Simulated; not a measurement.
Consider the formal exchange of groups at a Ge–N bond: `[OH][GeH2][NH][SiH](O)Cl` + `C#C` → `C#[C][GeH2][OH]` + `N[SiH](O)Cl`.

Calculated with an electronic-structure code (gas phase, PBE0-D4/def2-TZVP geometries, no zero-point term in ΔE). CBS: MP2 limit from def2 TZ/QZ plus the TZ coupled-cluster correction, frozen cores. This one scheme is used for every species. Functionals use def2-TZVPP. For Ge outer-core shells are correlated without core-valence functions, which leaves a few kJ/mol of doubt a bond. Scalar relativity is left out up to krypton. One conformer a species, not always the lowest.

```tsv
level	ΔE (kJ/mol)
B2PLYP	15.2
MP2/def2-TZVPP	18.2
```

What does CCSD(T)/CBS give? (Estimate.)

Computed: +20.7 kJ/mol. The listed levels differ from it by -5.5, -2.5 kJ/mol.

Largest T1 diagnostic among the species: 0.013.

The D4 term adds +10.2 kJ/mol with B3LYP and +5.8 kJ/mol with PBE0; it sums over pairs of atoms, weighted by their polarisabilities, and B3LYP, whose exchange is more repulsive, gets the larger term. In def2-TZVPP, CCSD(T) changes the Hartree–Fock value by +9.9 kJ/mol (the triples alone add +1.9 kJ/mol) and MP2 changes it by +8.8 kJ/mol.

B3LYP here is the variant with VWN-RPA as its local correlation; programs differ in this.

CCSD(T)/CBS has its own doubt, a few kJ/mol and more with outer-core shells, so smaller differences from it don't rank the levels.

Wall-clock times of runs on species here (4 to 12 atoms): PBE0-D4/def2-TZVPP single point (4 runs), 0.4 to 4.1 s each on 2 threads, plus one NVIDIA H100 GPU for one of the runs; PBE0-D4/def2-TZVP vibrational analysis (3 runs), 6 s to 2.4 min each on 2 threads. They ran on AMD EPYC 7R13 or Arm Neoverse V1 (where recorded). Some hosts and some GPUs were shared, and the program was a development build.
